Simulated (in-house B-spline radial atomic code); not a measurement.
**Th VIII (Th7+): [Xe] 4f14 5d10 6s2 (6p1/2)2 (6p3/2)1**

Computed with an all-electron radial atomic-structure program (B-spline basis): Dirac-Hartree-Fock, average of the jj configuration, Fermi nucleus of rms radius 5.7848 fm.

Effective charges: Z_r = [3n² - l(l+1)]/(2<r>) from the radius, Z_e = n√(-2ε) from the energy, and Slater's rules. Values are occupation-weighted means over j. An effective charge above Z reflects the relativistic contraction of the inner shells.

| shell | electrons | ε (eV) | <r> (bohr) | Z_r | Z_e | Slater |
| --- | --- | --- | --- | --- | --- | --- |
| 1s | 2 | -110510 | 0.0141 | 106.35 | 90.13 | 89.70 |
| 2s | 2 | -20719 | 0.05845 | 102.66 | 78.05 | 85.85 |
| 2p | 6 | -17648 | 0.05414 | 92.36 | 72.03 | 85.85 |
| 3s | 2 | -5332.4 | 0.1519 | 88.86 | 59.39 | 78.75 |
| 3p | 6 | -4448.9 | 0.1549 | 80.68 | 54.25 | 78.75 |
| 3d | 10 | -3526.4 | 0.1423 | 73.78 | 48.30 | 68.85 |
| 4s | 2 | -1443 | 0.3313 | 72.44 | 41.19 | 62.25 |
| 4p | 6 | -1145.5 | 0.3534 | 65.09 | 36.70 | 62.25 |
| 4d | 10 | -797.47 | 0.3695 | 56.84 | 30.62 | 50.85 |
| 4f | 14 | -439.91 | 0.3698 | 48.68 | 22.74 | 39.45 |
| 5s | 2 | -390.76 | 0.7015 | 53.46 | 26.80 | 32.35 |
| 5p | 6 | -295.81 | 0.7819 | 46.68 | 23.31 | 32.35 |
| 5d | 10 | -179.34 | 0.9209 | 37.46 | 18.15 | 18.85 |
| 6s | 2 | -124.69 | 1.479 | 36.52 | 18.16 | 13.30 |
| 6p | 3 | -101.6 | 1.65 | 32.11 | 16.40 | 13.30 |

The least bound orbital is 6p3/2 at -95.11 eV, and it is also the most diffuse (<r> = 1.748 bohr).

For the 1s electron the small component carries 12.1 % of the norm, the zero-frequency Breit interaction raises the level by 473.1 eV, self-energy by 320.4 eV, and vacuum polarisation lowers it by 77.33 eV.

The density falls to 0.001 bohr⁻³ at 3.071 bohr; Σ<r²> = 34.159 bohr² gives, by the non-relativistic formula and without the paramagnetism of open shells, a Langevin diamagnetic susceptibility of -27.05×10⁻⁶ cm³/mol.

The calculation behind this took 1.4 s (wall time) on one thread (processor not recorded).
